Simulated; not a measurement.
A set of 12 reactions (hydrolysis), with CCSD(T)/CBS values in kJ/mol:

| reaction | ΔE |
| --- | --- |
| `CN(C)[SiH2]S` + H₂O → `CN(C)[SiH2]O` + H₂S | -34.3 |
| `O[SiH2]O[Si](O)(O)O` + H₂O → `O[Si](O)(O)O` + `O[SiH2]O` | 24.4 |
| `C[N](C)[K]` + H₂O → `[OH][K]` + `CNC` | -88.8 |
| `C[Si](F)(F)C=O` + H₂O → `C[Si](O)(F)F` + `C=O` | -140.9 |
| `F[SiH2][AlH2]` + H₂O → `[OH][AlH2]` + `F[SiH3]` | -150.3 |
| `OB(O)Br` + H₂O → `OB(O)O` + HBr | -46.1 |
| `C[O][GeH]` + H₂O → `[OH][GeH]` + CH₃OH | 8.7 |
| `[CH3][Sn][NH2]` + H₂O → `[NH2][Sn][OH]` + CH₄ | -93.6 |
| `C[CH](C)[Sn][CH](C)C` + H₂O → `C[CH](C)[Sn][OH]` + `CCC` | -102.9 |
| `NC[SiH2][NH][AlH2]` + H₂O → `NC[SiH2]O` + `[NH2][AlH2]` | -36.8 |
| `[CH3][V](=[O])([F])[Cl]` + H₂O → `[O]=[V]([OH])([F])[Cl]` + CH₄ | -113.0 |
| `C[SiH](N)BF` + H₂O → `C[SiH](N)O` + `BF` | -144.2 |

Program: an electronic-structure code. Geometries: PBE0-D4/def2-TZVP. ΔE: electronic, gas phase. CBS: MP2 limit from def2 TZ/QZ plus the TZ coupled-cluster correction, frozen cores. This one scheme is used for every species. DFT in def2-TZVPP. B3LYP here is the variant with VWN-RPA as its local correlation; programs differ in this. Elements past krypton have def2 core potentials. For Br, Ge, K, Sn, V outer-core shells are correlated without core-valence functions, which leaves a few kJ/mol of doubt a bond. Scalar relativity is left out up to krypton. One conformer a species, not always the lowest.

**Question.** Give the mean, mean absolute and largest difference (level minus CCSD(T)/CBS, kJ/mol) for: PBE-D4, PBE0-D4, B3LYP-D4, ωB97X-V, r2SCAN, PBE0, B3LYP, HF/def2-TZVPP, MP2/def2-TZVPP, SCS-MP2/def2-TZVPP, CCSD(T)/def2-TZVPP, HF/def2-QZVPP, MP2/def2-QZVPP, CCSD/CBS(def2). (Estimate.)

**Answer.** The calculation gave: 
| level | mean | mean absolute | largest |
| --- | --- | --- | --- |
| PBE-D4 | 2.0 | 9.6 | -23.1 |
| PBE0-D4 | 1.9 | 5.7 | 15.9 |
| B3LYP-D4 | -4.8 | 5.1 | -18.0 |
| ωB97X-V | -5.4 | 5.4 | -14.7 |
| r2SCAN | -7.4 | 7.7 | -26.2 |
| PBE0 | -1.5 | 6.8 | 14.1 |
| B3LYP | -10.6 | 10.6 | -30.0 |
| HF/def2-TZVPP | -14.1 | 15.0 | -28.8 |
| MP2/def2-TZVPP | -4.3 | 6.3 | -27.5 |
| SCS-MP2/def2-TZVPP | -6.6 | 7.0 | -18.9 |
| CCSD(T)/def2-TZVPP | -1.6 | 3.6 | 8.9 |
| HF/def2-QZVPP | -14.4 | 15.4 | -29.6 |
| MP2/def2-QZVPP | -3.5 | 5.2 | -23.0 |
| CCSD/CBS(def2) | -1.0 | 2.9 | 11.7 |

The largest T1 diagnostic in the set is 0.032, for `[O]=[V]([OH])([F])[Cl]` (customary mark 0.02).

CCSD(T)/CBS is a level of theory with its own doubt, and the functionals carry their triple-zeta basis error, so these figures describe this set and don't rank the functionals.

Wall-clock times of runs on species here (2 to 21 atoms): PBE-D4/def2-TZVPP single point (36 runs), 0.2 to 9 s each on 2 to 8 threads, plus one NVIDIA H100 GPU for 2 of the runs; wB97X-V/def2-TZVPP single point (36 runs), 0.45 to 17 s each on 2 to 8 threads, plus one NVIDIA H100 GPU for 2 of the runs; PBE0-D4/def2-TZVP relaxation (36 runs), 0.6 s to 3.1 min each on 2 to 8 threads, plus one NVIDIA H100 GPU for 2 of the runs; PBE0-D4/def2-TZVP vibrational analysis (29 runs), 0.8 s to 4.1 min each on 2 to 8 threads. They ran on various AMD EPYC and Arm Neoverse processors (where recorded). Some hosts and some GPUs were shared, so the times are rough. The program was a development build.
